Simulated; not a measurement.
The gradient vanishes at this geometry of MoO2Cl2 (point group C2v).

```xyz
5

Mo     0.2007     0.2007     0.0000
O      1.8875     0.0485     0.0000
O      0.0485     1.8875     0.0000
Cl    -2.1922     0.0554     0.0000
Cl     0.0554    -2.1922     0.0000
```
Charge 0, spin multiplicity 1.

Q: A frequency calculation with PBE/def2-TZVP with def2 ECPs, restricted as run follows. What does it show?

A: Saddle of order 2, 236i, 85i cm⁻¹. Vibrational wavenumbers (cm⁻¹): 236i, 85i, 185, 191, 305, 347, 395, 939, 970. The lowest imaginary mode moves mainly O2, O3. Stepping along it and relaxing lowers the energy by 3.65 eV: the bonds are kept, in a shape that is tetrahedral (that point against this one: Cl–Mo 2.26 against 2.40 Å; sorted bond angles differing by up to 62°), and the point group is then C2v (minimum).
